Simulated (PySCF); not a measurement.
## Continuum solvent and chemical shifts

Bonds (- single, = double, # triple, : aromatic): C1-C2, C2-C3, C3-F4, C3-C5, C5-N6, C5=O7. C1 carries H8, H9, H10; C2 carries H11, H12; C3 carries H13; N6 carries H14, H15. Stereochemistry as in CC[C@@H](F)C(N)=O. H15 is cis to the C=O or C=S heteroatom; H11 is pro-R; H12 is pro-S; H14 is trans to the C=O or C=S heteroatom.

GIAO PBE0/pcSseg-1 in PySCF 2.14.0 with density-fitted response routines on one PBE0-D3(BJ)/def2-SVP conformer, non-relativistic, equivalent nuclei averaged. Solvents enter as an IEF-PCM continuum (cyclohexane with ε = 2.0, chloroform with ε = 4.7) around the gas-phase geometry. Shifts are referred to TMS, CFCl3 computed in the same medium.

In cyclohexane, δ in ppm: C5 173.9, C3 95.9, C2 29.1, C1 12.4, F4 -221.7, H14 6.13, H15 4.74, H13 4.45, H11 1.98, H12 1.50, H8/H9/H10 1.15. Dipole moment 2.40 D.

(1) How does each δ change in the more polar medium?

(2) Which nuclei move most (in ppm), and what does the model miss?

Answers

(1) 
```json
{"atoms": "C5", "environment": "amide carbonyl carbon", "Δδ, chloroform": "+1.5"}
{"atoms": "C3", "environment": "sp3 CH bonded to F, α to a carbonyl", "Δδ, chloroform": "+0.4"}
{"atoms": "C2", "environment": "sp3 CH2", "Δδ, chloroform": "+0.2"}
{"atoms": "C1", "environment": "methyl carbon", "Δδ, chloroform": "+0.1"}
{"atoms": "F4", "environment": "fluorine on an sp3 carbon", "Δδ, chloroform": "+0.1"}
{"atoms": "H14", "environment": "hydrogen on an amide-type nitrogen", "Δδ, chloroform": "+0.19"}
{"atoms": "H15", "environment": "hydrogen on an amide-type nitrogen", "Δδ, chloroform": "+0.23"}
{"atoms": "H13", "environment": "hydrogen on an sp3 CH bonded to F, α to a carbonyl", "Δδ, chloroform": "+0.07"}
{"atoms": "H11", "environment": "hydrogen on an sp3 CH2", "Δδ, chloroform": "-0.06"}
{"atoms": "H12", "environment": "hydrogen on an sp3 CH2", "Δδ, chloroform": "+0.04"}
{"atoms": "H8/H9/H10", "environment": "hydrogen on a methyl carbon", "Δδ, chloroform": "0.00"}
```

Changes are relative to cyclohexane. The dipole moment becomes 2.62 D in chloroform.

(2) C5 (amide carbonyl carbon, +1.5 ppm) in chloroform. A continuum only polarises the solute; specific hydrogen bonds, the anisotropy of aromatic solvents and changes of geometry or conformer are outside it.

Of two timed runs behind this (PBE0/pcSseg-1 NMR shielding; inputs of 15 atoms), the shorter took 41 s of wall time and the longer 46 s, on one thread (processor not recorded).
